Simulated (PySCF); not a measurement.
Chain-length series, silicon-germanium chain methyl/methyl (end groups after the name). Gas-phase values, no solvent. One relaxed conformer stands for each flexible species; it need not be the lowest. Strings in code marks are SMILES.

All values below come from ωB97X-D3(BJ)/def2-TZVP // B3LYP-D3(BJ)/def2-SVP (PySCF). Delta-SCF ions had no search for a lower state. 

| species | HOMO (eV) | vertical ionisation energy (Delta-SCF) (eV) |
|---|---|---|
| n = 1 (`[CH3][GeH2][SiH2]C` (C–Si–Ge–C torsion 179°)) | -9.94 | ___ |
| n = 2 (`C[SiH2][GeH2][SiH2][GeH2][CH3]`) | -9.41 | 9.06 |
| n = 3 (`C[SiH2][GeH2][SiH2][GeH2][SiH2][GeH2][CH3]`) | -9.10 | ___ |
| n = 4 (`C[SiH2][GeH2][SiH2][GeH2][SiH2][GeH2][SiH2][GeH2][CH3]`) | -8.93 | 8.55 |

Q: Fill in the missing entries.

A: 
- n = 1 (`[CH3][GeH2][SiH2]C` (C–Si–Ge–C torsion 179°)), vertical ionisation energy (Delta-SCF) (eV): 9.74
- n = 3 (`C[SiH2][GeH2][SiH2][GeH2][SiH2][GeH2][CH3]`), vertical ionisation energy (Delta-SCF) (eV): 8.72
